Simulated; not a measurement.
Results of a calculation; reference values are marked as such.
Pa XLV, 47 electrons, occupied as [Kr] 4d10 4f1. Code: a radial shooting solver on a logarithmic mesh with Libxc functionals. Model: scalar-relativistic Kohn-Sham, exchange-only LDA, spin-polarised, spherical densities, point nucleus; open shells are filled with parallel spins first (spin-orbit coupling, left out, can overturn this in heavy ions).

Unscreened Slater integrals over Kohn-Sham orbitals (cm^-1). They are taken over the spin-up orbitals.

integral    value
F0(4f,4f)  656420
F2(4f,4f)  352870
F4(4f,4f)  231660
F6(4f,4f)  169970
F0(4f,4d)  622460
F2(4f,4d)  309950
F4(4f,4d)  201210
G1(4f,4d)  312360
G3(4f,4d)  217530
G5(4f,4d)  160460
F0(4f,4p)  623070
F2(4f,4p)  314120
G2(4f,4p)  245620
G4(4f,4p)  181380
F0(4f,4s)  642270
G3(4f,4s)  226390
F0(4d,4d)  604180
F2(4d,4d)  307490
F4(4d,4d)  209300
F0(4d,4p)  604000
F2(4d,4p)  308970
G1(4d,4p)  384710
G3(4d,4p)  246220
F0(4d,4s)  619700
G2(4d,4s)  308820
F0(4p,4p)  605520
F2(4p,4p)  314810
F0(4p,4s)  620900
G1(4p,4s)  416020
F0(4s,4s)  638240

Derived for the open shells (J is the average intra-shell exchange parameter used in DFT+U). 4f: F4/F2 = 0.657, F6/F2 = 0.482, J = (286 F2 + 195 F4 + 250 F6)/6435 = 29310 cm^-1.

Time and hardware: the calculation behind this needed 0.23 s of wall time on one thread (processor not recorded).
